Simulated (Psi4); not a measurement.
I2Sn, charge -1, doublet, at a GFN2-xTB geometry (such geometries of metal compounds can be far from the true shape) (a state made from the parent by changing its charge; the spin is typed, not shown lowest) (all electrons, no relativity) (a gas-phase anion, which may not be bound at this level).

Psi4 was given this input:
```
memory 2 GB

molecule mol {
-1 2
  Sn   -0.000629   -0.004605    1.211757
  I     1.134634   -1.926714   -0.578325
  I    -1.134041    1.931058   -0.564842
}

set basis sto-3g
set reference uks
set scf_type pk

energy('pbe0')
print_variables()
```

Q: Predict the nuclear repulsion energy from Psi4 with PBE0/STO-3G.

A: 1312.2944 Eh

Q: What is the computed <S^2> (PBE0/STO-3G)?

A: 0.752

Q: What total energy does PBE0/STO-3G give?

A: -19670.203092 Ha

A gas-phase anion may not be bound at this level; its values then depend on the basis.

These values belong to the state on which the SCF converged, which isn't shown to be the lowest.
